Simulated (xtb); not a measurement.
Intended: C2HCl3, charge -1, doublet, at a GFN2-xTB geometry (a state made from the parent by changing its charge; the spin is typed, not shown lowest), atoms displaced at random by about 0.06 Å a coordinate, GFN2-xTB in xtb.

The xtb input:
```
$ xtb mol.xyz --gfn 2 --chrg -1 --uhf 1 --hess --json

# file mol.xyz
6

Cl     2.31643280     0.55503483     0.14447241
C      0.97144689    -0.55991247    -0.09405279
C     -0.26737618    -0.35011145     0.40971489
Cl    -1.19171687     1.48658931    -0.42212963
Cl    -1.42904528    -1.57072967     0.08662666
H      1.41064812    -1.57989813    -0.44591270
```

What the program printed (banner, timings and long lists left out):

```
   ID    Z sym.   atoms
    1   17 Cl     1, 4, 5
    2    6 C      2, 3
    3    1 H      6

           -------------------------------------------------
          |                Calculation Setup                |
           -------------------------------------------------

           -------------------------------------------------
          |                 G F N 2 - x T B                 |
           -------------------------------------------------

          ...................................................
          :                      SETUP                      :
          :.................................................:
          :  # basis functions                  39          :
          :  # atomic orbitals                  36          :
          :  # shells                           14          :
          :  # electrons                        31          :
          :  max. iterations                   250          :
          :  Hamiltonian                  GFN2-xTB          :
          :  restarted?                      false          :
          :  GBSA solvation                  false          :
          :  PC potential                    false          :
          :  electronic temp.          300.0000000     K    :
          :  accuracy                    1.0000000          :
          :  -> integral cutoff          0.2500000E+02      :
          :  -> integral neglect         0.1000000E-07      :
          :  -> SCF convergence          0.1000000E-05 Eh   :
          :  -> wf. convergence          0.1000000E-03 e    :
          :  Broyden damping             0.4000000          :
          :  net charge                         -1          :
          :  unpaired electrons                  1          :
          ...................................................

 iter      E             dE          RMSdq      gap      omega  full diag
   1    -18.5718688 -0.185719E+02  0.652E+00    3.28       0.0  T
   2    -18.6430954 -0.712266E-01  0.305E+00    2.78       1.0  T
   3    -18.6477517 -0.465625E-02  0.193E+00    2.91       1.0  T
   4    -18.6456489  0.210275E-02  0.106E+00    2.86       1.0  T
   5    -18.6508717 -0.522284E-02  0.464E-01    2.84       1.0  T
   6    -18.6507228  0.148990E-03  0.418E-01    2.91       1.0  T
   7    -18.6512612 -0.538402E-03  0.208E-01    2.88       1.0  T
   8    -18.6513695 -0.108332E-03  0.565E-02    2.87       1.0  T
   9    -18.6513770 -0.749932E-05  0.367E-02    2.87       1.1  T
[...]
         :: total energy             -18.588851885706 Eh    ::
[...]
       2    148.33    -0.80308 ( 98.73%)    -0.73432 (  1.27%)    -0.80220
       3    196.62    -0.64534 ( 99.58%)    -0.65085 (  0.42%)    -0.64537
       4    239.18    -0.53933 ( 99.81%)    -0.59281 (  0.19%)    -0.53944
   ------------------------------------------------------------------------

   temp. (K)  partition function   enthalpy   heat capacity  entropy
                                   cal/mol     cal/K/mol   cal/K/mol   J/K/mol
 298.15  VIB   19.1                 2158.399     12.978     13.072
         ROT  0.430E+06              888.752      2.981     28.758
         INT  0.822E+07             3047.151     15.959     41.830
         TR   0.146E+28             1481.254      4.968     40.513
         TOT                        4528.4049    20.9275    82.3433   344.5242

       T/K    H(0)-H(T)+PV         H(T)/Eh          T*S/Eh         G(T)/Eh
   ------------------------------------------------------------------------
    298.15    0.721647E-02    0.266180E-01    0.391239E-01   -0.125059E-01
   ------------------------------------------------------------------------

         :::::::::::::::::::::::::::::::::::::::::::::::::::::
         ::                  THERMODYNAMIC                  ::
         :::::::::::::::::::::::::::::::::::::::::::::::::::::
         :: total free energy         -18.601357807343 Eh   ::
         ::.................................................::
         :: total energy              -18.588851885757 Eh   ::
         :: zero point energy           0.019401542482 Eh   ::
         :: G(RRHO) w/o ZPVE           -0.031907464067 Eh   ::
         :: G(RRHO) contrib.           -0.012505921585 Eh   ::
         :::::::::::::::::::::::::::::::::::::::::::::::::::::

           -------------------------------------------------
          | TOTAL ENERGY              -18.588851885757 Eh   |
          | TOTAL ENTHALPY            -18.562233870755 Eh   |
          | TOTAL FREE ENERGY         -18.601357807343 Eh   |
          | GRADIENT NORM               0.054118408007 Eh/α |
          | HOMO-LUMO GAP               2.871721872841 eV   |
           -------------------------------------------------
########################################################################
[WARNING] Runtime exception occurred
-1- hessian_numhess: Hessian on incompletely optimized geometry!
########################################################################

normal termination of xtb
```

Question: Why isn't this the intended calculation, and what should change?

Answer: --hess was run on a geometry that wasn't optimised. The run ends without an error, but with the wrong result: -18.58885 Eh against -18.59455 Eh for the correct input (3.57 kcal/mol). Signs: gap 2.87 eV in place of 2.97 eV; gradient norm 0.054 Eh/bohr in place of 0.001 Eh/bohr. Mend: use --ohess.
```diff
-$ xtb mol.xyz --gfn 2 --chrg -1 --uhf 1 --hess --json
+$ xtb mol.xyz --gfn 2 --chrg -1 --uhf 1 --ohess --json
```
